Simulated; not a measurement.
Correlation energies from several functionals, in hartree. Species: K18+ 1s1; Fr [Rn] 7s1; P [Ne] 3s2 3p3; Au [Xe] 4f14 5d10 6s1. Calculated with a radial shooting solver on a logarithmic mesh with Libxc functionals: non-relativistic Kohn-Sham, PBE, spin-polarised, spherical densities, point nucleus. Every spin shell is full or empty, so the densities are truly spherical. Functionals are evaluated on that one density, not self-consistently.

[
 {"functional": "PW92", "K18+": "-0.058896", "Fr": "-9.0781", "P": "-1.1127", "Au": "-8.2048"},
 {"functional": "VWN5", "K18+": "-0.058811", "Fr": "-9.1140", "P": "-1.1184", "Au": "-8.2384"},
 {"functional": "PZ", "K18+": "-0.059551", "Fr": "-9.0887", "P": "-1.1079", "Au": "-8.2108"},
 {"functional": "PBE", "K18+": "-0.0060863", "Fr": "-5.3686", "P": "-0.52490", "Au": "-4.8333"},
 {"functional": "PBEsol", "K18+": "-0.0086853", "Fr": "-6.0040", "P": "-0.61603", "Au": "-5.4097"},
 {"functional": "PW91", "K18+": "-0.010174", "Fr": "-5.7561", "P": "-0.57626", "Au": "-5.1831"},
 {"functional": "SCAN", "K18+": "0", "Fr": "-5.3982", "P": "-0.52345", "Au": "-4.8744"},
 {"functional": "B95", "K18+": "0", "Fr": "-6.6749", "P": "-0.60086", "Au": "-5.9813"},
 {"functional": "Tao-Mo", "K18+": "0", "Fr": "-5.2494", "P": "-0.47855", "Au": "-4.7245"}
]

Timing: 4 timed runs behind this took 0.07 to 0.46 s of wall time each, on one thread (processor not recorded).
